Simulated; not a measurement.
All-electron atom: Cm54+ in [Kr] 4d6 (the NIST ground configuration). All-electron calculation, scalar-relativistic Kohn-Sham, LDA (Slater exchange, Perdew-Wang correlation), spin-unpolarised, spherical densities, finite nucleus; Fermi nuclear charge, rms radius 5.8153 fm. Program: a radial shooting solver on a logarithmic mesh with Libxc functionals.

Radial electron density D(r) = 4 pi r^2 rho(r):

r (bohr),D(r) (e/bohr)
0.0006627,16.27
0.0008358,22.00
0.001063,29.73
0.001351,39.66
0.001717,52.06
0.002165,66.45
0.002753,83.45
0.0035,101.6
0.004449,118.9
0.00561,132.3
0.007132,139.9
0.009067,139.3
0.01153,131.8
0.01454,124.2
0.01848,125.5
0.02349,143.3
0.02986,171.7
0.03766,189.8
0.04788,180.7
0.06086,154.7
0.07737,149.6
0.09758,170.3
0.124,166.9
0.1577,113.4
0.2005,72.08
0.2528,72.95
0.3214,61.25
0.4086,25.68
0.5194,4.579
0.655,0.3311
0.8327,0.006573

D(r) has 4 maxima, at r = 0.00785, 0.0395, 0.109, 0.265 bohr, and minima at 0.0161, 0.0709, 0.217 bohr, inside which lie 1.83, 10.80, 29.27 electrons.

The calculation behind this took 0.15 s of wall time on one thread (processor not recorded).
